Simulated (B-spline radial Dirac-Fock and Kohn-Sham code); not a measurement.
# The Cm atom: differential elastic cross section for electrons at 1 keV

Calculated with a radial B-spline solver, using relativistic (Dirac) partial waves in the static field of the Dirac-Fock atom with Furness-McCarthy exchange, without polarisation or absorption potentials.

| θ (°) | dσ/dΩ (a₀²/sr) | Sherman function |
| --- | --- | --- |
| 0 | 339 | 0.000 |
| 1 | 320 | 0.000 |
| 2 | 272 | 0.000 |
| 3 | 212 | 0.000 |
| 5 | 111 | 0.001 |
| 7 | 56.0 | 0.001 |
| 10 | 22.9 | 0.001 |
| 15 | 7.03 | -0.004 |
| 20 | 3.04 | -0.017 |
| 25 | 1.63 | -0.026 |
| 30 | 0.981 | -0.013 |
| 40 | 0.590 | 0.075 |
| 50 | 0.396 | 0.097 |
| 60 | 0.131 | -0.054 |
| 70 | 0.0824 | -0.313 |
| 80 | 0.242 | 0.006 |
| 90 | 0.264 | 0.125 |
| 100 | 0.0810 | 0.323 |
| 110 | 0.0192 | -0.722 |
| 120 | 0.223 | -0.210 |
| 130 | 0.375 | -0.124 |
| 140 | 0.211 | -0.112 |
| 150 | 0.0106 | -0.438 |
| 160 | 0.240 | 0.000 |
| 170 | 0.823 | -0.001 |
| 180 | 1.14 | 0.000 |

Question: What integrated cross sections go with this distribution?

Answer: The total elastic cross section is 14.0 a₀², the first transport cross section 2.81 a₀² and the second, weighted with (3/2) sin²θ, 3.01 a₀². The mean deflection is ⟨1 − cos θ⟩ = 0.200, and 8.5 % of the collisions scatter beyond 90°.

On this grid of angles the cross section has minima near 70°, 110°, 150°, from interference among the few low partial waves with large phase shifts.

Phase shifts modulo π (rad) for κ = −1 to −5: -0.447, 0.382, 1.366, -0.833, 0.317.
